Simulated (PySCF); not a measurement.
## From a computed spectrum to the compound

A species of 7 atoms with charge 1 has these harmonic modes (PBE0, small Gaussian bases with core potentials, PySCF 2.14.0):

| cm⁻¹ | km/mol | symmetry |
| --- | --- | --- |
| 24 | 0.3 | a1 |
| 91 | 6.2 | b2 |
| 95 | 0.0 | a2 |
| 110 | 37.7 | b1 |
| 157 | 15.7 | a1 |
| 311 | 35.3 | a1 |
| 312 | 218.7 | b2 |
| 522 | 17.4 | b2 |
| 526 | 14.5 | a1 |
| 529 | 0.0 | a2 |
| 532 | 26.9 | b1 |
| 1029 | 126.9 | b2 |
| 1035 | 16.1 | a1 |
| 2001 | 3396.7 | b2 |
| 2049 | 1035.3 | a1 |

Question: Which species is it, and in which structure?

Answer: [Ce(NCS)2]+ (singlet in the valence; each metal's 4f electrons, 1 of them, lie in its core potential, out of spins and levels):
```xyz
7

Ce    0.0000    0.0000   -1.1183
N     1.7662    0.0000    0.1601
C     2.6723    0.0000    0.9772
S     3.8369    0.0000    2.0097
N    -1.7662    0.0000    0.1601
C    -2.6723    0.0000    0.9772
S    -3.8369    0.0000    2.0097
```
Ideal gas at 298.15 K and 1 bar: S = 414.9 J/(mol K), Cp = 110.7 J/(mol K), H − H(0 K) = 24.2 kJ/mol (rigid rotor, harmonic modes, spin degeneracy alone, that of the 4f electrons in the core included; the modes under 60 cm⁻¹ make these uncertain). An lcecp potential fixes the number of 4f electrons, so in runs with it no electron can move into or out of that shell.
 Other answers can fit too; this one was computed.

The PySCF run behind this (7 atoms in its input) took 1.9 min on 2 threads of Arm Neoverse V1. The host was shared with other jobs.
